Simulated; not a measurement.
Program: an electronic-structure code. Geometries: PBE0-D4/def2-TZVP. ΔE: electronic, gas phase. CCSD(T)/CBS is the MP2 limit (def2-TZVPP, def2-QZVPP) plus CCSD(T) − MP2 in def2-TZVPP, frozen cores. This one scheme is used for every species. Functionals use def2-TZVPP. B3LYP here is the variant with VWN-RPA as its local correlation; programs differ in this. Each species was taken in one conformer, which may not be the lowest.

Reaction (formal exchange of groups at the Si–Si bond): `N[Si](N)([SiH3])Cl` + `CC` → `CC[Si](N)(N)Cl` + SiH₄

`N[Si](N)([SiH3])Cl`:

```xyz
12

N    -1.298    0.268    1.223
Si   -0.490   -0.021   -0.246
N    -0.696   -1.678   -0.598
Si    1.685    0.825   -0.050
Cl   -1.281    0.926   -1.924
H    -2.233   -0.084    1.359
H    -1.139    1.117    1.741
H    -0.646   -2.008   -1.548
H    -0.411   -2.378    0.067
H     2.464    0.049    0.956
H     1.665    2.251    0.381
H     2.381    0.733   -1.360
```

`CC`:

Z-matrix (Å, degrees):
```
C
C 1 1.519
H 1 1.093 2 111.4
H 1 1.093 2 111.4 3 120.0
H 1 1.093 2 111.4 3 -120.0
H 2 1.093 1 111.4 3 180.0
H 2 1.093 1 111.4 3 -60.0
H 2 1.093 1 111.4 3 60.0
```

`CC[Si](N)(N)Cl`:

```xyz
15

C    -1.807    0.940   -0.381
C    -0.934    0.200    0.627
Si    0.821   -0.081    0.065
N     1.620   -0.959    1.286
N     1.072   -0.913   -1.399
Cl    1.609    1.809   -0.328
H    -2.831    1.054   -0.018
H    -1.852    0.403   -1.332
H    -1.413    1.937   -0.587
H    -1.359   -0.786    0.850
H    -0.910    0.743    1.579
H     2.579   -1.238    1.154
H     1.420   -0.780    2.257
H     0.867   -1.893   -1.493
H     1.119   -0.434   -2.280
```

SiH₄:

Z-matrix (Å, degrees):
```
Si
H 1 1.485
H 1 1.485 2 109.5
H 1 1.485 2 109.5 3 -120.0
H 1 1.485 2 109.5 3 120.0
```

```json
{"level": "B3LYP", "ΔE (kJ/mol)": "0.4"}
{"level": "MP2/CBS(def2)", "ΔE (kJ/mol)": "-13.1"}
```

**Question.** What does CCSD(T)/CBS give? (An estimate is asked.)

**Answer.** The calculation gave: -7.9 kJ/mol. The listed levels differ from it by 8.3, -5.2 kJ/mol.

Largest T1 diagnostic among the species: 0.011.

The D4 term adds −4.2 kJ/mol with B3LYP and −2.5 kJ/mol with PBE0; it sums over pairs of atoms, weighted by their polarisabilities, and B3LYP, whose exchange is more repulsive, gets the larger term. From PBE to PBE0 (25 % exact exchange), in def2-TZVPP and without D4, ΔE moves by −5.5 kJ/mol.

CCSD(T)/CBS has its own doubt, a few kJ/mol and more with outer-core shells, so smaller differences from it don't rank the levels.

Wall-clock times of runs on species here (5 to 15 atoms): PBE0-D4/def2-TZVPP single point (4 runs), 0.45 to 4.7 s each on 2 to 4 threads, plus one NVIDIA H100 GPU for one of the runs; PBE0-D4/def2-TZVP relaxation (4 runs), 2 to 57 s each on 2 to 4 threads, plus one NVIDIA H100 GPU for one of the runs; PBE0-D4/def2-TZVP vibrational analysis (3 runs), 9 s to 3.4 min each on 2 to 4 threads; CCSD(T)/def2-QZVPP single point (2 runs), 12 s to 4.8 min each on 2 threads. They ran on AMD EPYC 7R13 or Arm Neoverse V1 (where recorded). Some hosts and some GPUs were shared with other jobs. The program was a development build.
